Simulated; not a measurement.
Input:

Input:
```yaml
crystal:
  periodic: [false, false, false]
  atoms:
    - {symbol: K, position_ang: [-0.00000000, -0.00000000, -2.51529452]}
    - {symbol: K, position_ang: [0.00000000, 0.00000000, 2.51529452]}
basis:
  gaussian:
    orbitals: def2-TZVPD
hamiltonian:
  xc: {name: revPBE}
total_charge: 1
magnetization: {spin_polarized: true, initial_magnetization: 1}
output: {forces: true}
```

### Question
What final total energy does it print?

### Answer
-1199.48795 Eh (revPBE/def2-TZVPD). The basis has 72 functions.
